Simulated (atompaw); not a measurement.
**PBE PAW (atompaw) dataset for Sn (Z = 50), scalar-relativistic all-electron reference.**

atompaw 4.2.0.5 was run on this input:

```
Sn 50
GGA-PBE scalarrelativistic loggrid 1500 logderivrange -9 5 351
5 5 4 0 0 0
5 0 1.75
5 1 2.25
0 0 0
c
c
c
c
v
c
c
v
v
c
v
2
2.25 1.85 1.65 1.60
y
-0.45
n
n
y
-0.4
n
custom rrkj gramschmidtortho besselshape
bessel
2.25
2.25
1.65
2.25
1.10
2.25
PWSCFOUT
UPFDX 0.0125d0 UPFXMIN -7.d0 UPFZMESH 50.d0
END
```

Command:

```bash
atompaw < Sn.input > Sn.log
```

Resulting log (summary file):

```
[... start of the log left out ...]
   Valence                  :     -627.15868765970458

 PAW parameters:
       lmax =            2
         rc =    2.2606835054942001
        irc =         1090
   rc_shape =    1.8507487545740160
    rc_vloc =    1.6528510696653060
    rc_core =    1.6102737077174183
   Vloc: truncated form - Vps(r)=A.sin(qr)/r for r<rc
   Projector type: RRKJ pseudization + Gram-Schmidt ortho.
   Bessel compensation charge shape zeroed at   1.8507E+00

 Number of basis functions     6
 No.   n  nodes  l      Energy         Cp coeff         Occ
  1    5    4    0   -0.7919302E+00  0.1000000E+01  0.1750000E+01
  2  999    5    0   -0.4500000E+00  0.8786323E-03  0.0000000E+00
  3    4    2    1   -0.6621975E+01  0.1000000E+01  0.6000000E+01
  4    5    3    1   -0.2834207E+00  0.5461570E+00  0.2250000E+01
  5    4    1    2   -0.1927103E+01  0.1000000E+01  0.1000000E+02
  6  999    2    2   -0.4000000E+00  0.2756268E+00  0.0000000E+00

 Eigenvalues of overlap operator (in the basis of projectors):
    1       -5.37883024E-02
    2        3.14965322E-01
    3        9.06698240E-01
    4        1.02844960E+00
    5        1.25161936E+01
    6        3.12676145E+01

The overlap operator has at least one negative eigenvalue!
It might be not positive definite...
Program is stopping.
This probably means that your projectors are too similar
or that your PAW basis is incomplete.
Advice: try to change your input parameters (f.i. : reference energies).
```

The run stopped because the overlap operator built from these waves and projectors is not positive definite.

The run took about 3.5 s on one core of a shared server CPU.
